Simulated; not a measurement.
Input (RI-MP2/cc-pVQZ):
A basis named .json is the Basis Set Exchange file of that set.

Input:
```yaml
crystal:
  periodic: [false, false, false]
  atoms:
    - {symbol: O, position_ang: [-1.41870754, 0.58902210, 0.00232765]}
    - {symbol: Se, position_ang: [0.01180350, -0.30243437, 0.00972876]}
    - {symbol: O, position_ang: [1.36854264, 0.69632397, -0.04367488]}
basis:
  gaussian:
    orbitals: cc-pVQZ
    fitting: {mean_field: def2-universal-jkfit, correlation: cc-pVQZ-RIFIT.json}
total_charge: -1
magnetization: {spin_polarized: true, initial_magnetization: 1}
correlation: {method: mp2, electrons: outside_noble_gas}
```

End of the output:

```
integrals: 0.13 GiB planned
420 factors; integrals over basis functions are off by at most 1.2e0 eV
490 factors; integrals over basis functions are off by at most 1.3e2 eV
mean field: 0.53 GiB planned
mean field evaluation 1: about -69376.8671 eV, gradient 2.4e1 eV
mean field evaluation 2: about -69378.3894 eV, gradient 1.7e1 eV
mean field evaluation 4: about -69379.2994 eV, gradient 1.1e0 eV
mean field evaluation 8: about -69379.3163 eV, gradient 1.5e-6 eV
mean field evaluation 16: about -69379.2990 eV, gradient 9.1e-1 eV
mean field -69379.31634222 eV, -2549.6428485869 hartree, gradient 1.5e-6 eV, S^2 0.782244; 2 other end points of the search recorded, 0 dependent functions left out
16 core orbitals not correlated
reference -69379.31634222 eV, -2549.6428485869 hartree; 10, 9 occupied and 152, 153 virtual orbitals, 490 factors
second order -19.19102856 eV of doubles, -0.00000000 eV of singles
Total energy: -69398.50737078 eV, -2550.3481058783 hartree
```
